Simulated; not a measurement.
Born–Oppenheimer molecular dynamics of CH$_{5}$ClGe (8 atoms, charge 0, multiplicity 1). It starts at the highest image of a converged band. Of that band: Neighbouring images differ by up to 1.3 eV, so the band resolves the path poorly. A vibrational analysis at the climbing image gives one clearly imaginary mode, 1420i cm⁻¹: a first-order saddle point.

Method: RHF/def2-SVP.

```
ensemble                      : NVE (velocity Verlet)
time step                     : 0.5 fs
steps asked                   : 200
starting velocities drawn for : 100 K
seed                          : 3845
```

Frames 2.5 fs apart, positions in Å, forces in eV/Å.

Velocities at 60 fs (Å/ps):

```
Ge 0.09 1.92 2.43
Cl -1.69 -3.06 -0.93
H -29.40 7.40 -70.69
H 18.81 -54.27 -76.81
C 3.82 0.68 -2.86
H 36.11 30.70 -3.16
H -11.29 -5.40 27.02
H -7.12 -16.79 14.91
```

```xyz
8
Properties=species:S:1:pos:R:3:forces:R:3 time_fs=60 energy_less_start_eV=-0.980 T=1363
Ge 0.246 0.051 -0.277 -1.32 1.82 -7.66
Cl 1.212 -0.191 1.391 1.79 -1.21 7.21
H 1.727 0.503 -0.751 -1.55 -0.27 -1.73
H -0.805 1.153 -0.680 0.58 0.07 1.05
C -0.889 -1.501 -0.736 1.24 -0.16 1.00
H -1.193 -1.465 0.317 -1.26 -0.81 -0.22
H -1.697 -1.505 -1.465 -0.06 0.93 0.26
H -0.393 -2.448 -0.866 0.58 -0.36 0.10
8
Properties=species:S:1:pos:R:3:forces:R:3 time_fs=62.5 energy_less_start_eV=-1.063 T=1469
Ge 0.246 0.056 -0.274 -0.70 0.70 -8.24
Cl 1.210 -0.199 1.395 1.89 -0.83 6.33
H 1.611 0.512 -0.970 -1.02 -0.46 -0.66
H -0.751 1.032 -0.839 -0.49 1.27 1.12
C -0.875 -1.500 -0.740 1.91 -1.06 1.32
H -1.145 -1.415 0.310 -1.47 -0.98 0.32
H -1.730 -1.490 -1.395 -0.18 0.82 -0.21
H -0.399 -2.492 -0.827 0.06 0.53 0.02
8
Properties=species:S:1:pos:R:3:forces:R:3 time_fs=65 energy_less_start_eV=-1.229 T=1684
Ge 0.245 0.062 -0.278 -0.66 -0.03 -7.94
Cl 1.210 -0.209 1.409 1.76 -0.40 4.97
H 1.435 0.493 -1.228 -0.22 -0.56 0.29
H -0.723 0.982 -0.931 -1.04 1.71 1.22
C -0.853 -1.505 -0.738 0.48 -0.78 2.07
H -1.180 -1.422 0.317 -0.88 -0.90 -0.12
H -1.769 -1.429 -1.335 0.66 0.40 -0.21
H -0.398 -2.509 -0.787 -0.09 0.56 -0.28
8
Properties=species:S:1:pos:R:3:forces:R:3 time_fs=67.5 energy_less_start_eV=-1.425 T=1937
Ge 0.243 0.069 -0.289 -1.22 0.01 -7.44
Cl 1.214 -0.220 1.432 1.45 -0.01 3.48
H 1.244 0.442 -1.470 0.35 -0.55 1.01
H -0.752 1.029 -0.948 -0.54 1.08 1.71
C -0.829 -1.512 -0.725 -1.52 0.57 2.90
H -1.267 -1.482 0.316 0.00 -0.63 -0.58
H -1.770 -1.344 -1.289 1.21 -0.13 -0.46
H -0.400 -2.498 -0.764 0.27 -0.34 -0.63
8
Properties=species:S:1:pos:R:3:forces:R:3 time_fs=70 energy_less_start_eV=-1.713 T=2309
Ge 0.241 0.075 -0.306 -1.69 0.28 -6.28
Cl 1.220 -0.231 1.460 1.08 0.29 2.06
H 1.073 0.358 -1.654 0.63 -0.36 1.43
H -0.812 1.139 -0.864 0.33 0.11 1.92
C -0.811 -1.518 -0.698 -1.88 0.58 3.08
H -1.356 -1.579 0.285 0.49 -0.29 -0.32
H -1.705 -1.265 -1.273 0.69 -0.35 -1.08
H -0.388 -2.502 -0.777 0.35 -0.27 -0.82
8
Properties=species:S:1:pos:R:3:forces:R:3 time_fs=72.5 energy_less_start_eV=-2.149 T=2870
Ge 0.237 0.081 -0.328 -1.89 0.37 -4.12
Cl 1.227 -0.241 1.493 0.75 0.49 0.85
H 0.940 0.255 -1.754 0.79 -0.01 1.38
H -0.853 1.257 -0.667 1.02 -0.67 1.50
C -0.803 -1.521 -0.656 -1.24 -0.68 1.73
H -1.419 -1.694 0.236 0.29 -0.02 0.32
H -1.598 -1.206 -1.319 0.21 -0.37 -1.12
H -0.356 -2.517 -0.838 0.07 0.89 -0.54
8
Properties=species:S:1:pos:R:3:forces:R:3 time_fs=75 energy_less_start_eV=-2.497 T=3316
Ge 0.232 0.087 -0.353 -1.95 0.18 -1.14
Cl 1.236 -0.250 1.526 0.53 0.56 -0.08
H 0.853 0.150 -1.774 0.96 0.38 0.75
H -0.835 1.337 -0.383 1.29 -1.07 0.60
C -0.801 -1.527 -0.606 -1.27 -0.73 -0.95
H -1.465 -1.810 0.204 -0.01 0.21 0.40
H -1.474 -1.170 -1.423 0.35 -0.67 0.30
H -0.318 -2.482 -0.928 0.10 1.14 0.12
8
Properties=species:S:1:pos:R:3:forces:R:3 time_fs=77.5 energy_less_start_eV=-2.392 T=3182
Ge 0.225 0.094 -0.379 -1.86 -0.26 2.01
Cl 1.246 -0.259 1.560 0.44 0.49 -0.72
H 0.825 0.068 -1.752 1.14 0.64 -0.19
H -0.743 1.354 -0.064 1.07 -1.00 -0.47
C -0.805 -1.536 -0.560 -1.15 0.08 -2.58
H -1.509 -1.913 0.193 0.21 0.50 -0.17
H -1.334 -1.174 -1.512 -0.31 -0.69 1.40
H -0.273 -2.386 -1.012 0.46 0.23 0.71
8
Properties=species:S:1:pos:R:3:forces:R:3 time_fs=80 energy_less_start_eV=-1.921 T=2575
Ge 0.216 0.101 -0.404 -1.35 -0.81 4.05
Cl 1.257 -0.266 1.592 0.47 0.27 -1.06
H 0.862 0.023 -1.737 0.96 0.73 -0.48
H -0.588 1.314 0.228 0.48 -0.47 -1.36
C -0.815 -1.545 -0.527 -0.09 0.65 -2.88
H -1.540 -1.987 0.173 0.39 0.57 -0.34
H -1.216 -1.216 -1.525 -1.51 -0.28 0.91
H -0.202 -2.276 -1.054 0.65 -0.66 1.16
8
Properties=species:S:1:pos:R:3:forces:R:3 time_fs=82.5 energy_less_start_eV=-1.450 T=1970
Ge 0.206 0.106 -0.425 -0.38 -1.25 4.34
Cl 1.269 -0.274 1.623 0.54 -0.05 -1.15
H 0.955 0.021 -1.746 0.29 0.71 0.17
H -0.405 1.248 0.441 -0.19 0.28 -1.80
C -0.825 -1.551 -0.508 1.61 0.73 -2.87
H -1.550 -2.029 0.136 0.17 0.27 0.25
H -1.185 -1.276 -1.488 -2.13 0.03 -0.48
H -0.095 -2.201 -1.027 0.09 -0.72 1.55
8
Properties=species:S:1:pos:R:3:forces:R:3 time_fs=85 energy_less_start_eV=-1.273 T=1741
Ge 0.197 0.111 -0.443 0.50 -1.31 3.77
Cl 1.281 -0.281 1.652 0.54 -0.36 -1.13
H 1.065 0.062 -1.745 -0.39 0.55 0.79
H -0.232 1.197 0.548 -0.70 0.91 -1.77
C -0.827 -1.553 -0.504 1.73 0.74 -3.32
H -1.549 -2.053 0.115 0.19 0.21 0.86
H -1.272 -1.337 -1.472 -1.09 -0.31 -0.35
H 0.015 -2.167 -0.912 -0.78 -0.43 1.16
8
Properties=species:S:1:pos:R:3:forces:R:3 time_fs=87.5 energy_less_start_eV=-1.262 T=1726
Ge 0.187 0.115 -0.457 1.05 -1.05 3.31
Cl 1.295 -0.289 1.679 0.36 -0.51 -1.18
H 1.154 0.134 -1.701 -0.66 0.29 0.79
H -0.101 1.199 0.550 -0.99 1.23 -1.45
C -0.822 -1.552 -0.516 -0.30 0.29 -2.93
H -1.533 -2.062 0.141 0.70 0.81 0.77
H -1.421 -1.417 -1.471 0.87 -0.66 0.67
H 0.082 -2.161 -0.731 -1.03 -0.41 0.03
```

Of the whole run (100 fs, mean temperature of the second half 2201 K): The conserved energy stayed within 0.3 meV per atom of its start (net change 0.0078 meV per atom), so the integration is sound. The kinetic energy rose, since the run started high on the potential surface and went downhill. A run of 0.1 ps of so small a system gives no equilibrium averages. The orbitals stay closed-shell, which can raise the energy where a bond breaks towards radicals; this wasn't checked here.

Time of the run: 2.9 min on 1 thread of AMD EPYC 9R45 96-Core Processor (Zen 5), on a shared host, peak memory 0.19 GiB.
